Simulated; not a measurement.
Calculated with an electronic-structure code (gas phase, PBE0-D4/def2-TZVP geometries, no zero-point term in ΔE). CCSD(T)/CBS is the MP2 limit (def2-TZVPP, def2-QZVPP) plus CCSD(T) − MP2 in def2-TZVPP, frozen cores. This one scheme is used for every species. Functionals use def2-TZVPP. B3LYP here is the variant with VWN-RPA as its local correlation; programs differ in this. For Br outer-core shells are correlated without core-valence functions, which leaves a few kJ/mol of doubt a bond. Scalar relativity is left out up to krypton. One conformer a species, not always the lowest.

Consider the cleavage of the B–Si bond: `C[SiH2]BBr` + HCl → `ClBBr` + `C[SiH3]`.

```
             level  ΔE (kcal/mol)  difference from CCSD(T)/CBS
           PBE0-D4          -24.4                          0.0
          B3LYP-D4          -25.4                         -1.0
           ωB97X-V          -25.1                         -0.7
            B2PLYP          -26.7                         -2.3
               PBE          -25.0                         -0.6
     HF/def2-TZVPP          -27.3                         -2.9
CCSD(T)/def2-TZVPP          -24.7                         -0.3
    MP2/def2-QZVPP          -26.8                         -2.4
SCS-MP2/def2-QZVPP          -26.5                         -2.1
    CCSD/CBS(def2)          -24.4                          0.0
       CCSD(T)/CBS          -24.4                            0
```

Largest T1 diagnostic among the species: 0.011.

The D4 term adds +1.2 kcal/mol with B3LYP and +0.7 kcal/mol with PBE0; it sums over pairs of atoms, weighted by their polarisabilities, and B3LYP, whose exchange is more repulsive, gets the larger term.

CCSD(T)/CBS has its own doubt, a few kJ/mol and more with outer-core shells, so smaller differences from it don't rank the levels.

Wall-clock times of runs on species here (2 to 10 atoms): CCSD(T)/def2-QZVPP single point, 0.95 s on 2 threads; B3LYP-D4/def2-TZVPP single point (4 runs), 0.25 to 3.6 s each on 2 to 4 threads; PBE0-D4/def2-TZVP relaxation (4 runs), 0.65 to 27 s each on 2 to 4 threads; PBE0-D4/def2-TZVP vibrational analysis (3 runs), 1.5 to 21 s each on 2 to 4 threads. They ran on Arm Neoverse V2 or Intel Xeon at 2.6 GHz (where recorded). Some hosts were shared, so the times are rough. The program was a development build.
